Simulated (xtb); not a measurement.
Si(Cl)2(I)(Me) (CH3Cl2ISi), SMILES C[Si](Cl)(Cl)I. All values are semi-empirical tight-binding results from xtb (GFN2-xTB unless named), good for trends rather than for accurate numbers. Geometry: GFN2-xTB.

Q: Estimate the properties. (The exact figures need the calculation; the answer reports its results.)

A: 
```yaml
point_group_as_xtb_finds_it: Cs
orbital_gap: 5.87 eV
zero_point_energy: 25.8 kcal/mol
G − E(el) at 298.15 K (modified RRHO): 3.6 kcal/mol
static polarisability (D4 model): 100.3 bohr³
solvation energy, GFN2-xTB/ALPB(water): -2.6 kcal/mol
solvation energy, GFN2-xTB/ALPB(hexane): -6.8 kcal/mol
```
